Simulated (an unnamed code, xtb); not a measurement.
Final energies of boric acid (drawn as OB(O)O), multiplicity 1 in kcal/mol relative to the start "torsions set: O1-B2-O3-H6 = 180 deg, O1-B2-O4-H7 = -60 deg", each level at its own relaxed geometry (xtb for GFN2-xTB, else the unnamed code in def2-TZVP; correlated levels with the program's default frozen cores; the unnamed code runs restricted). An optimiser finds the nearest stationary point, so a lower structure may exist.

MP2 started from a stationary point reached with PBE0-D3(BJ)/def2-TZVP, and so inherits that basin.

The structure taken as zero, at frozen-core MP2/def2-TZVP:

```xyz
7

O     -1.0915    -0.8307    -0.0484
B      0.0000     0.0000     0.0000
O     -0.1686     1.3599    -0.0777
O      1.2601    -0.5292     0.1260
H     -1.9105    -0.3303    -0.1376
H      0.6760     1.8220    -0.0317
H      1.2344    -1.4918     0.1693
```
Charge 0, spin multiplicity 1.

| start | ends at MP2 as | GFN2-xTB | PBE-D3(BJ) | PBE0-D3(BJ) | MP2 |
|---|---|---|---|---|---|
| reference geometry (rough xTB geometry) | same bonds (Cs); against the zero: another conformation or arrangement | 5.1 | 4.4 | 4.6 | 4.7 |
| torsions set: O1-B2-O3-H6 = 180 deg, O1-B2-O4-H7 = -60 deg | same bonds (C3h) | 0.0 | 0.0 | 0.0 | 0.0 |
